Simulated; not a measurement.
Reactions of `C[Se]BCl`.

Program: an electronic-structure code. Geometries: PBE0-D4/def2-TZVP. ΔE: electronic, gas phase. CCSD(T)/CBS is the MP2 limit (def2-TZVPP, def2-QZVPP) plus CCSD(T) − MP2 in def2-TZVPP, frozen cores. This one scheme is used for every species. DFT in def2-TZVPP. For Ga, Ge, Se outer-core shells are correlated without core-valence functions, which leaves a few kJ/mol of doubt a bond. Scalar relativity is left out up to krypton. Each species was taken in one conformer, which may not be the lowest.

```csv
reaction,CCSD(T)/CBS(def2) (kcal/mol)
`C[Se]BCl` + `CC(O)F` → `OC(F)BCl` + `C[Se]C`,?
`C[Se]BCl` + `OCC(F)(F)F` → `FC(F)(F)COBCl` + `C[SeH]`,-11.8
`C[Se]BCl` + `[F][GaH2]` → `C[Se][GaH][F]` + `BCl`,-6.4
`C[Se]BCl` + `CO[SiH3]` → `CO[SiH2][Se]C` + `BCl`,2.9
`C[Se]BCl` + SiH₄ → `[SiH3][Se]BCl` + CH₄,-25.4
`C[Se]BCl` + `[SiH3][SeH]` → `C[Se][Se][SiH3]` + `BCl`,?
`C[Se]BCl` + `BC[SiH3]` → `BC([SiH3])BCl` + `C[SeH]`,11.0
`C[Se]BCl` → `CB(Cl)[SeH]`,-12.2
`C[Se]BCl` + `C[NH][GeH3]` → `CNBCl` + `C[Se][GeH3]`,-29.3
`C[Se]BCl` + `Cl[SiH2][S][GeH2][Cl]` → `C[Se]B(Cl)Cl` + `Cl[SiH2][S][GeH3]`,?
```

Problem. Fill in the missing values. (Best estimate.)

Solution. The calculation gave: `C[Se]BCl` + `CC(O)F` → `OC(F)BCl` + `C[Se]C`: +30.1 kcal/mol; `C[Se]BCl` + `[SiH3][SeH]` → `C[Se][Se][SiH3]` + `BCl`: +15.7 kcal/mol; `C[Se]BCl` + `Cl[SiH2][S][GeH2][Cl]` → `C[Se]B(Cl)Cl` + `Cl[SiH2][S][GeH3]`: +0.2 kcal/mol.

Largest T1 diagnostic: 0.014, for `[F][GaH2]`.

Wall times of runs on species here (4 to 13 atoms): PBE0-D4/def2-TZVPP single point (26 runs), 0.25 to 15 s each on 2 to 4 threads, plus one NVIDIA H100 GPU for 3 of the runs; PBE0-D4/def2-TZVP vibrational analysis (21 runs), 1.7 s to 3.9 min each on 2 to 4 threads. They ran on various AMD EPYC, Arm Neoverse and Intel Xeon processors (where recorded). Some hosts and some GPUs were shared, so the times are rough. The program was a development build.
